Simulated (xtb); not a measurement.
F4Ti, triplet, geometry from GFN2-xTB (such geometries of metal compounds can be far from the true shape) (the triplet is an excited state: TiF4 is a closed-shell d0 singlet in its ground state; here xtb's electronic smearing spreads the hole over several close levels).

Here is a job for xtb.
```
$ xtb mol.xyz --gfn 1 --chrg 0 --uhf 2 --json

# file mol.xyz
5

Ti    -0.00000000    -0.00000000    -0.00000000
F      1.25633748     0.24806843    -1.23212847
F      1.13924286    -0.58019840     1.23432488
F     -1.27182203    -0.37572621    -1.18294586
F     -1.12375831     0.70785618     1.18074945
```

What does this run give for the partial charges in atom order, total energy, dipole moment?


```json
{
 "partial_charges_in_atom_order": "Ti1 0.86, F2 -0.22, F3 -0.22, F4 -0.22, F5 -0.22",
 "total_energy": "-21.8380 Eh",
 "dipole_moment": "0.00 D"
}
```
